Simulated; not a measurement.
The numbers below are computed, except where a source is named.
Task: The mean radii <r> (bohr) of the occupied orbitals of an atom or ion are listed with their occupations. Code: a radial shooting solver on a logarithmic mesh with Libxc functionals. Model: scalar-relativistic Kohn-Sham, BP86, spin-polarised, spherical densities, point nucleus.

| orbital | occ. | <r> |
|---|---|---|
| 1s up | 1 | 0.008997 |
| 1s down | 1 | 0.008997 |
| 2s up | 1 | 0.03798 |
| 2s down | 1 | 0.03798 |
| 2p up | 3 | 0.03967 |
| 2p down | 3 | 0.03967 |
| 3s up | 1 | 0.09999 |
| 3s down | 1 | 0.09999 |
| 3p up | 3 | 0.1118 |
| 3p down | 3 | 0.1118 |
| 3d up | 5 | 0.1037 |
| 3d down | 5 | 0.1037 |
| 4s up | 1 | 0.2135 |
| 4s down | 1 | 0.2135 |
| 4p up | 3 | 0.2447 |
| 4p down | 3 | 0.2447 |
| 4d up | 5 | 0.2531 |
| 4d down | 5 | 0.2531 |
| 4f up | 7 | 0.2393 |
| 4f down | 7 | 0.2393 |
| 5s up | 1 | 0.4188 |
| 5s down | 1 | 0.4188 |
| 5p up | 3 | 0.4929 |
| 5p down | 3 | 0.4929 |
| 5d up | 5 | 0.5531 |
| 5d down | 5 | 0.5531 |
| 6s up | 1 | 0.8348 |
| 6s down | 1 | 0.8349 |
| 5f up | 7 | 0.6403 |
| 5f down | 7 | 0.6402 |
| 6p up | 3 | 1.051 |
| 6p down | 3 | 1.050 |
| 6d up | 5 | 1.411 |
| 6d down | 5 | 1.402 |
| 7s up | 1 | 1.946 |
| 7s down | 1 | 1.929 |
| 7p up | 3 | 3.022 |
| 7p down | 1 | 3.073 |

Name the element and its charge. Open shells, if any, are filled with parallel spins first.

Result: Z = 116, livermorium, charge 0: Lv in [Rn] 5f14 6d10 7s2 7p4. The 1s radius gives Z: for a bare nucleus <r> = (2 gamma + 1)/(2Z) with gamma = sqrt(1 - (Z/c)^2), 0.0089 bohr for Z = 116, and screening makes it slightly larger (0.008997 here). The occupations add up to 116, and the charge is Z minus that.

Timing: the calculation behind this needed 0.34 s on one thread (processor not recorded).
